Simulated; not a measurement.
Exchange energies: the exact (Fock) value of the Kohn-Sham orbitals and density-functional approximations, as 100 (|E| - |E exact|)/|E exact|, negative where the magnitude is too small. Species: Ca+ [Ar] 4s1; Mc [Rn] 5f14 6d10 7s2 7p3; Ac3+ [Rn]; Mn [Ar] 3d5 4s2; Lr2+ [Rn] 5f14 7s1. Calculated with a radial shooting solver on a logarithmic mesh with Libxc functionals: non-relativistic Kohn-Sham, LDA (Slater exchange, Perdew-Wang correlation), spin-polarised, spherical densities, point nucleus. Every spin shell is full or empty, so the densities are truly spherical. Functionals are evaluated on that one density, not self-consistently.

functional,Ca+,Mc,Ac3+,Mn,Lr2+
exact (hartree),-35.0260,-620.346,-407.837,-50.8170,-519.379
LDA,-7.36,-3.25,-3.67,-6.39,-3.35
B88,+0.02,+0.01,+0.02,+0.27,+0.09
revPBE,-0.16,-0.30,-0.30,+0.04,-0.23
PW86,+0.43,-0.53,-0.47,+0.52,-0.44
SOGGA,-3.29,-1.59,-1.77,-2.76,-1.59
G96,+0.14,+0.45,+0.43,+0.44,+0.51
EV93,+0.86,-0.63,-0.59,+0.70,-0.54
APBE,+0.57,+0.14,+0.18,+0.75,+0.23
revTPSS,-0.55,-0.90,-0.93,-0.47,-0.85
MS2,0.00,-0.71,-0.71,-0.01,-0.65
TASK,-2.99,-1.61,-1.78,-2.72,-1.62
MVS,-0.20,-0.01,+0.02,+0.03,+0.04

Run times: 5 timed runs behind this took 0.15 to 0.4 s of wall time each (median 0.32 s), on one thread (processor not recorded).
